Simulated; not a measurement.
CH₆BFOSi (`OCB[SiH2]F`). The species carries charge 0 and has multiplicity 1.

Cartesian coordinates in Å:
```
O -1.367 -2.121 0.419
C -0.545 -1.039 0.522
B -0.192 -0.073 -0.558
Si 1.139 1.372 -0.195
F 1.634 1.288 1.339
H -1.615 -2.231 -0.504
H -0.064 -1.030 1.498
H -1.168 0.038 0.539
H -0.777 -0.164 -1.603
H 2.340 1.209 -1.060
H 0.616 2.751 -0.398
```

**Question.** What are the harmonic wavenumbers in cm⁻¹ at PBE0-D4/def2-TZVP (finite differences of forces, unscaled)? (An estimate is asked.)

**Answer.** Computed: 88, 100, 189, 296, 374, 454, 514, 550, 645, 733, 840, 846, 906, 949, 1002, 1040, 1106, 1207, 1321, 1358, 1469, 2088, 2206, 2211, 2585, 3163, 3830.

**Question.** Is this a minimum?

**Answer.** Yes, all 27 modes are real.

**Question.** Give the ideal-gas thermochemistry at 298.15 K and 1 bar (rigid rotor, harmonic oscillator; point group C1, symmetry number 1).

**Answer.** Zero-point energy 191.8 kJ/mol; H(298) − E = 212.5 kJ/mol; entropy 342.7 J/(mol·K), of which translation 165.2, rotation 112.9, vibration 64.6; G(298) − E = 110.3 kJ/mol. Modes under 100 cm⁻¹ are hindered rotations or soft bends, so the harmonic entropy is rough.

Wall times of runs on this molecule (11 atoms): PBE0-D4/def2-TZVP relaxation, 31 s; PBE0-D4/def2-TZVP vibrational analysis, 1.9 min. They ran on 4 threads of Arm Neoverse V2. The hosts were shared, and the program was a development build.
